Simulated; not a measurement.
Values are calculated unless marked as measured or tabulated.
Question: Cm, 96 electrons, occupied as [Rn] 5f7 6d1 7s2 (the NIST ground configuration). Code: a radial shooting solver on a logarithmic mesh with Libxc functionals. Model: Dirac Kohn-Sham, PBEsol, spin-unpolarised, spherical densities, point nucleus; open shells are shared between the two j in proportion to 2j + 1; speed of light set to 274.072 atomic units (2 times the physical value, a model run). Some entries of the table are withheld. Estimate them.

orbital,occ.,eigenvalue (eV),r(max) (bohr),<1/r> (bohr^-1)
1s1/2,2,-113421.1,0.009802,101.8
2s1/2,2,-20195.95,0.05400,24.55
2p1/2,2,-19556.62,0.04109,24.58
2p3/2,4,-18668.97,0.04315,23.01
3s1/2,2,-5166.202,0.1470,9.536
3p1/2,2,-4855.378,0.1372,9.493
3p3/2,4,-4651.865,0.1413,9.076
3d3/2,4,(1),0.1095,(2)
3d5/2,6,(3),0.1107,(4)
4s1/2,2,-1336.639,0.3203,4.303
4p1/2,2,-1191.698,0.3164,4.223
4p3/2,4,-1137.985,0.3242,4.075
4d3/2,4,-876.2301,0.3110,3.924
4d5/2,6,-863.3592,0.3134,3.883
4f5/2,6,-503.6873,0.2635,3.656
4f7/2,8,-499.9144,0.2646,3.639
5s1/2,2,-296.0961,0.6522,(5)
5p1/2,2,-238.2630,0.6694,1.918
5p3/2,4,-224.9084,0.6852,1.859
5d3/2,4,-126.7966,(6),1.656
5d5/2,6,-124.1198,(7),1.640
6s1/2,2,-42.4216,1.390,0.8503
6p1/2,2,-26.1333,1.519,0.7510
6p3/2,4,-24.0609,1.564,0.7245
5f5/2,3,-13.0430,0.8824,(8)
5f7/2,4,-12.6359,0.8865,(9)
7s1/2,2,-3.7375,3.747,0.2841
6d3/2,0.4,-3.3797,2.131,0.4518
6d5/2,0.6,-3.2108,2.160,0.4437

Answer: 
(1) 3d3/2 eigenvalue (eV): -4091.080
(2) 3d3/2 <1/r> (bohr^-1): 9.022
(3) 3d5/2 eigenvalue (eV): -4037.933
(4) 3d5/2 <1/r> (bohr^-1): 8.904
(5) 5s1/2 <1/r> (bohr^-1): 2.011
(6) 5d3/2 r(max) (bohr): 0.7298
(7) 5d5/2 r(max) (bohr): 0.7354
(8) 5f5/2 <1/r> (bohr^-1): 1.163
(9) 5f7/2 <1/r> (bohr^-1): 1.155

Timing: the calculation behind this took 0.24 s (wall time) on one thread (processor not recorded).
